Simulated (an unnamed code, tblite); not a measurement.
Forces on Cu(PMe2H)H (C₂H₈CuP) at its PBE-D4/def2-SVP geometry. Charge 0, multiplicity 1.

The xTB rows come from tblite.

GFN1-xTB (tblite), largest force 1.18 eV/Å:

```xyz
12
positions Å, forces eV/Å
Cu   -1.733    1.702   -0.195   -0.971    0.629   -0.246
P     0.059    0.497    0.241    0.658    0.164    0.416
C    -0.228   -1.070    1.179    0.038   -0.221    0.120
C     1.042   -0.053   -1.225    0.179   -0.108   -0.145
H     1.101    1.083    1.039   -0.478   -0.476   -0.454
H    -0.689   -0.829    2.158    0.273   -0.196   -0.470
H     0.709   -1.639    1.343   -0.543    0.227   -0.031
H    -0.944   -1.697    0.611    0.403    0.244    0.337
H     0.380   -0.636   -1.896    0.418    0.256    0.309
H     1.393    0.837   -1.783   -0.113   -0.505    0.259
H     1.913   -0.676   -0.937   -0.427    0.321   -0.250
H    -3.001    2.483   -0.534    0.563   -0.335    0.155
```

GFN2-xTB (tblite), largest force 0.74 eV/Å:

```
Cu -0.505 0.283 -0.147
P 0.515 -0.039 0.255
C 0.080 -0.223 0.147
C 0.225 -0.106 -0.126
H -0.388 -0.475 -0.406
H 0.253 -0.091 -0.506
H -0.482 0.321 -0.104
H 0.364 0.331 0.245
H 0.301 0.280 0.365
H -0.183 -0.440 0.318
H -0.471 0.330 -0.124
H 0.291 -0.170 0.081
```

PBE-D4/def2-TZVP (unnamed code), largest force 0.32 eV/Å:

```
Cu -0.037 0.048 0.001
P 0.244 -0.160 0.061
C -0.045 -0.132 0.080
C 0.071 -0.039 -0.138
H -0.174 -0.081 -0.126
H 0.134 -0.062 -0.277
H -0.261 0.177 -0.057
H 0.204 0.175 0.159
H 0.188 0.161 0.191
H -0.100 -0.249 0.164
H -0.257 0.181 -0.065
H 0.031 -0.020 0.008
```

Wall-clock, with 12 atoms in the input: PBE-D4/def2-TZVP single point in the unnamed code, 2.5 s on 4 threads, on Arm Neoverse V1. The hosts were shared with other jobs. The unnamed code was a development build.
